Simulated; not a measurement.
Species: the rhodium ion Rh+. Configuration: [Kr] 4d8. Calculated with a radial shooting solver on a logarithmic mesh with Libxc functionals: non-relativistic Kohn-Sham, SCAN, spin-unpolarised, spherical densities, point nucleus; meta-GGA in the generalised Kohn-Sham scheme; relativity is left out, which matters for an element this heavy.

X-ray form factor f0, the Fourier transform of the density (f0(0) = 44):

sin(theta)/lambda (1/angstrom),f0 (electrons)
0.05,43.343
0.1,41.541
0.15,38.996
0.2,36.138
0.25,33.291
0.3,30.648
0.4,26.257
0.5,23.032
0.6,20.661
0.8,17.195
1,14.299
1.25,11.129
1.5,8.724
2,6.131

Timing: the run behind this needed 0.11 s of wall time on one thread (processor not recorded).
